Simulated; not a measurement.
GaMe2(nacnacH) (C5H11GaN2). Total charge 0; singlet. Geometry PBE0-D4/def2-SVP.

```xyz
19

C     0.0689    0.6750    2.3976
C     1.4421    1.9923   -0.5073
C    -1.7865   -0.6790   -1.1352
C    -1.0583   -1.8623   -1.2988
C     0.2326   -2.0619   -0.7978
Ga    0.3590    0.6315    0.4391
N    -1.3873    0.3972   -0.4936
N     0.9399   -1.1966   -0.1048
H    -0.5912   -0.1468    2.7175
H    -0.3912    1.6237    2.7191
H     1.0199    0.5763    2.9466
H     1.5245    1.7579   -1.5805
H     2.4623    2.0573   -0.0951
H     0.9939    2.9954   -0.4154
H    -2.0691    1.1491   -0.4958
H    -2.7879   -0.6550   -1.5903
H    -1.5218   -2.6752   -1.8569
H     0.6928   -3.0386   -1.0090
H     1.8574   -1.5400    0.1607
```

HSE06 is defined as in plane-wave codes, on full-range PBE exchange.

Q: Estimate the orbital energies around the gap (eV) with HF/STO-3G, PBE-D4/def2-SVP, PBE-D4/def2-TZVP, PBE0-D4/def2-TZVP, HSE06-D4/def2-TZVP.

A: 
```tsv
orbital	HF/STO-3G	PBE-D4/def2-SVP	PBE-D4/def2-TZVP	PBE0-D4/def2-TZVP	HSE06-D4/def2-TZVP
HOMO−9	-11.27	-9.32	-9.43	-10.97	-10.55
HOMO−8	-10.92	-8.75	-8.89	-10.38	-9.96
HOMO−7	-9.92	-8.75	-8.88	-10.37	-9.96
HOMO−6	-8.76	-8.56	-8.70	-10.17	-9.76
HOMO−5	-6.79	-8.52	-8.66	-10.14	-9.73
HOMO−4	-6.69	-8.00	-8.12	-9.50	-9.09
HOMO−3	-6.61	-7.20	-7.30	-8.75	-8.34
HOMO−2	-5.68	-6.68	-6.80	-8.13	-7.72
HOMO−1	-5.65	-5.91	-6.04	-7.21	-6.81
HOMO	-5.24	-4.73	-4.88	-5.89	-5.50
LUMO	5.76	-1.84	-2.04	-1.16	-1.54
LUMO+1	10.73	0.44	-0.02	0.79	0.42
LUMO+2	11.18	0.99	0.46	1.28	0.91
LUMO+3	12.41	1.12	0.65	1.43	1.06
LUMO+4	13.73	1.23	0.96	1.98	1.60
LUMO+5	15.30	1.62	1.22	2.04	1.67
```

Cost: 5 timed runs behind this (inputs of 19 atoms) took 0.45 to 13 s of wall time each (median 7.5 s), on 4 threads of Arm Neoverse V1. For example: PBE-D4/def2-SVP single point, 3.1 s; PBE-D4/def2-TZVP single point, 7.5 s; PBE0-D4/def2-TZVP single point, 12 s. Launch command: `dft run in.yaml --threads 4 --pin off --events-out ev --progress --plain --max-ram 4787MiB`. This isn't a like-for-like benchmark. The hosts were shared, and the program was a development build.
